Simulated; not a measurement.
Species: AsO, charge 0, doublet. AsO (SMILES O=[As], doublet).
B3LYP-D3(BJ)/def2-TZVP minimum from the program:
```xyz
2

As     0.0000     0.0000    -0.3173
O      0.0000     0.0000     1.3089
```
Charge 0, spin multiplicity 2.

Total energies in cc-pVTZ, 11 correlated electrons, 15 frozen orbitals. UHF or UKS for unpaired electrons; spin-orbit terms are left out. Correlated methods leave the cores frozen (noble-gas shells, and filled d and f shells in the p block). No relativity. The UHF reference of AsO (O=[As], doublet) is nearly spin-pure (<S^2> 0.768). The determinant of AsO (O=[As], doublet) is a saddle point of the SCF energy; a lower one exists, but it is strongly spin-contaminated (<S^2> 1.31) and isn't used here.

```tsv
method	program	energy (Eh)	minus CCSDT(Q) (mEh)
HF	unnamed code	-2309.08705	382.02
MP2	unnamed code	-2309.44713	21.94
CCSD	unnamed code	-2309.44619	22.87
CCSD(T)	unnamed code	-2309.46651	2.56
CCSDT(Q)	unnamed code	-2309.46907	0.00
```

Rough core times of the program's runs on a shared machine: CCSD(T) 60 s, CCSDT(Q) 3 min.
